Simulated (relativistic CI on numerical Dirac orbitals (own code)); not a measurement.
Radial Dirac CI calculation of Bk2+.

Command:

```sh
python run_levels.py task.json out
```

Input:

```
atom Bk  Z=97  charge=2  electrons=95
nucleus A=247  rms_radius_fm=5.8153
hamiltonian dirac-coulomb  breit=on  qed=on  c_scale=1
orbitals kli  potential=per-configuration
slater_scale 1
correlation none
mixing on
grid step=0.008 r_max=86.5
scf mixing=0.4 start=green max_iterations=150 tolerance=1e-10 node_fill=0.5
configurations
  [Rn] 5f9
end
```

Output:

```
SCF 1: [Rn] 5f9
 iter      energy (Ha)   residual   last orbital (Ha)
    1    -32129.710243   3.25e+00     -2.83710
    2    -32179.574893   1.15e+00     -1.66367
    3    -32182.039905   4.54e-01     -1.47447
    4    -32182.733214   2.35e-01     -1.52524
    5    -32182.719828   1.08e-01     -1.48157
    6    -32182.651411   7.80e-03     -1.43578
    7    -32182.642323   1.45e-02     -1.43504
    8    -32182.661392   2.67e-03     -1.44249
    9    -32182.660568   1.82e-03     -1.44207
   10    -32182.658682   5.70e-05     -1.44115
   11    -32182.658735   3.86e-07     -1.44118
   12    -32182.658735   2.96e-07     -1.44118
   13    -32182.658735   3.32e-08     -1.44118
   14    -32182.658735   4.09e-09     -1.44118
   15    -32182.658735   2.48e-09     -1.44118
   16    -32182.658735   1.03e-09     -1.44118
   17    -32182.658735   2.27e-10     -1.44118
   18    -32182.658735   5.59e-11     -1.44118
orbital energies (Ha): 5p3/2 -9.0985  5d3/2 -5.2650  5d5/2 -4.8518  6s -2.6398  6p1/2 -1.8767  6p3/2 -1.4412  5f5/2 -0.8036  5f7/2 -0.7537
configuration averages (Ha): Dirac-Coulomb, Breit, QED
  5f9                         -32182.658735   45.561326   32.501169
levels: no., configuration, term, J, E (cm-1), weight
   1 5f9                    6H*  15/2             0.0  0.73
   2 5f9                    6H*  13/2          7394.8  0.85
   3 5f9                    6F*  11/2          7647.1  0.41
   4 5f9                    4F*  9/2           7789.2  0.39
   5 5f9                    6H*  11/2         11479.3  0.44
   6 5f9                    6H*  9/2          12765.5  0.53
   7 5f9                    6F*  7/2          13791.5  0.50
   8 5f9                    4D*  3/2          13863.6  0.32
   9 5f9                    6H*  7/2          14580.4  0.48
  10 5f9                    6H*  5/2          15748.8  0.45
  11 5f9                    2K*  15/2         15972.7  0.26
  12 5f9                    6F*  5/2          16687.3  0.56
  13 5f9                    6F*  1/2          17438.8  0.58
  14 5f9                    4K*  17/2         20741.6  0.46
lowest total energy -32104.839487 Ha
end: converged
```

Against the reference input this run has: SCF tolerance 1e-10, grid step 0.008, node fill of the KLI weights 0.5. The reference run ends at -32104.897346 Ha with Breit and QED terms.

With so few configurations and no correlation, terms lie too far apart (by 10 to 50 % or more near neutrality), their order can be wrong, and levels of other configurations are missing. Terms and fine structure of an open d or f shell near neutrality can be off by tens of per cent either way.
